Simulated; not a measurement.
Reaction (ligand exchange at a B–C bond): `C=C([SiH3])BN` + `OCF` → `NBOCF` + `C=C[SiH3]`

Calculated with an electronic-structure code (gas phase, PBE0-D4/def2-TZVP geometries, no zero-point term in ΔE). CCSD(T)/CBS adds triple-zeta CCSD(T) − MP2 to the extrapolated MP2 energy (def2 sets, frozen cores). Functionals use def2-TZVPP. B3LYP here is the variant with VWN-RPA as its local correlation; programs differ in this. One conformer a species, not always the lowest.

CCSD(T)/CBS gives -0.96 eV.

Question: Another level gave -1.01 eV. Which?
A. B3LYP/def2-TZVPP
B. PBE0/def2-TZVPP
C. CCSD/def2-TZVPP
D. PBE-D4/def2-TZVPP

Answer: C. CCSD/def2-TZVPP -1.01, B3LYP -1.06, PBE0 -0.96, PBE-D4 -0.89 eV.

Largest T1 diagnostic among the species: 0.013.

From PBE to PBE0 (25 % exact exchange), in def2-TZVPP and without D4, ΔE moves by −0.03 eV. The D4 term adds +0.07 eV with B3LYP and +0.04 eV with PBE0; it sums over pairs of atoms, weighted by their polarisabilities, and B3LYP, whose exchange is more repulsive, gets the larger term.

CCSD(T)/CBS has its own doubt, a few kJ/mol and more with outer-core shells, so smaller differences from it don't rank the levels.

Wall times of runs on species here (6 to 13 atoms): PBE-D4/def2-TZVPP single point (4 runs), 0.85 to 2.8 s each; PBE0-D4/def2-TZVP vibrational analysis (3 runs), 24 s to 3.3 min each. They ran on 2 to 4 threads of Arm Neoverse V1 or Arm Neoverse V2 (where recorded). Some hosts were shared with other jobs. The program was a development build.
